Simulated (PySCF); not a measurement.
C$_{6}$H$_{5}$, doublet, at a GFN2-xTB geometry.

PySCF was given this input:
```python
from pyscf import gto, scf, ci

mol = gto.M(
    atom='''
C     0.00657844    1.39392329    0.00206971
C     1.21285736    0.75889559    0.00993894
C     1.20046399   -0.63514077    0.00782669
C    -0.00619493   -1.31265934   -0.00194905
C    -1.20640519   -0.62375584   -0.00969592
C    -1.20564035    0.77033552   -0.00766832
H     2.14773318    1.29894833    0.01753479
H     2.13549697   -1.17724242    0.01385411
H    -0.01129590   -2.39351715   -0.00355392
H    -2.14651307   -1.15698773   -0.01732000
H    -2.13537713    1.31920822   -0.01364732
''',
    basis='sto-3g',
    spin=1,
    verbose=4,
)

mf = scf.UHF(mol)
mf.kernel()

myci = ci.CISD(mf)
myci.kernel()
print('E(CISD) = %.10f' % myci.e_tot)
```

What does this run give for the SCF-reference dipole moment, nuclear repulsion energy, number of basis functions, SCF-reference HOMO energy?


* **SCF-reference dipole moment**: 0.26 D
* **nuclear repulsion energy**: 195.9356 Eh
* **number of basis functions**: 35
* **SCF-reference HOMO energy**: -7.32 eV

The dipole moment and HOMO energy belong to the UHF solution on which the SCF converged, which isn't the lowest: the SCF passed through a lower energy (-227.2358 Eh) before it settled at -227.2337 Eh.
